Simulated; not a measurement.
Kinetic energies: the exact non-interacting value of the Kohn-Sham orbitals and orbital-free approximations, as 100 (|E| - |E exact|)/|E exact|, negative where the magnitude is too small. Species: Rg [Rn] 5f14 6d10 7s1; Bi4+ [Xe] 4f14 5d10 6s1; Tl3+ [Xe] 4f14 5d10; Lu3+ [Xe] 4f14; Rf4+ [Rn] 5f14. Calculated with a radial shooting solver on a logarithmic mesh with Libxc functionals: non-relativistic Kohn-Sham, exchange-only LDA, spin-polarised, spherical densities, point nucleus. Every spin shell is full or empty, so the densities are truly spherical. Functionals are evaluated on that one density, not self-consistently.

functional            Rg     Bi4+     Tl3+     Lu3+     Rf4+
exact (hartree)  40057.0  20078.7  18946.8  13839.6  34316.3
Thomas-Fermi       -4.14    -4.56    -4.60    -4.86    -4.23
von Weizsacker    -68.32   -65.05   -64.76   -63.12   -67.62
TF + vW           +27.53   +30.40   +30.64   +32.02   +28.15
TF + vW/5          +2.19    +2.43    +2.45    +2.51    +2.25
LC94               +0.04    +0.03    +0.02    -0.05    +0.04
APBEK              +0.05    +0.05    +0.04    -0.02    +0.05
revAPBEK           +0.17    +0.18    +0.18    +0.13    +0.17
Thakkar            -0.86    -0.79    -0.79    -0.81    -0.84
Pearson            -0.74    -0.82    -0.84    -0.94    -0.76
LKT               +14.07   +15.69   +15.82   +16.60   +14.42
DePristo-Kress     -0.20    -0.20    -0.20    -0.25    -0.20
Ernzerhof          -0.45    -0.47    -0.48    -0.54    -0.45

Cost: 5 timed runs behind this took 0.28 to 0.4 s of wall time each (median 0.3 s), on one thread (processor not recorded).
